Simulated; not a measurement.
Values are calculated unless marked as measured or tabulated.
Am45+, 50 electrons, occupied as [Kr] 4d10 4f4 (the NIST ground configuration).

Code: a radial shooting solver on a logarithmic mesh with Libxc functionals. Model: non-relativistic Kohn-Sham, LB94 model potential, spin-polarised, spherical densities, point nucleus; open shells are filled with parallel spins first (spin-orbit coupling, left out, can overturn this in heavy ions); relativity is left out, which matters for an element this heavy.

Energy parts (eV):
kinetic: 719992.24
electron-nucleus: -1603736.70
Hartree: 174588.33
(The LB94 potential has no energy functional, so no total or exchange-correlation energy is given.)

Orbitals (lengths in bohr, moments of r in powers of bohr):
orbital  occ.  eigenvalue (eV)       <r^4>
1s up       1        -109588.0   2.870e-07
1s down     1        -109588.0   2.870e-07
2s up       1        -20767.03  0.00004459
2s down     1        -20767.40  0.00004460
2p up       3        -20185.02  0.00002756
2p down     3        -20185.28  0.00002756
3s up       1        -6721.619    0.001367
3s down     1        -6719.170    0.001362
3p up       3        -6437.926    0.001177
3p down     3        -6436.015    0.001173
3d up       5        -5908.135   0.0007419
3d down     5        -5907.357   0.0007391
4s up       1        -2958.152     0.02091
4s down     1        -2949.766     0.02101
4p up       3        -2825.470     0.02059
4p down     3        -2816.928     0.02069
4d up       5        -2582.681     0.01908
4d down     5        -2573.821     0.01919
4f up       4        -2266.405     0.01411
4f down     0        -2257.932     0.01417

The highest occupied level is 4f up at -2266.4 eV. The density falls to 0.001 e/bohr^3 at r = 0.92 bohr. The spin density at the nucleus is -0.93 e/bohr^3 (1s 0.04, 2s 0.67, 3s -12.34, 4s 10.70). Spin moment in Bohr magnetons: 4. For comparison, the ionisation energy in NIST's Atomic Spectra Database is 2240 eV (theoretical). In exact Kohn-Sham theory the highest level is minus the ionisation energy; the functional's error, spin-orbit coupling or QED terms that a run lacks, the filling of open shells and the uncertainty of a tabulated value can all part the two. Summed over all electrons, <r^2> = 2.962 bohr^2, which gives a Langevin (diamagnetic) susceptibility term of -2.35 x 10^-6 cm^3/mol. The electron density at the nucleus is 6.194e+05 e/bohr^3.

Run time: the calculation behind this took 0.16 s on one thread (processor not recorded).
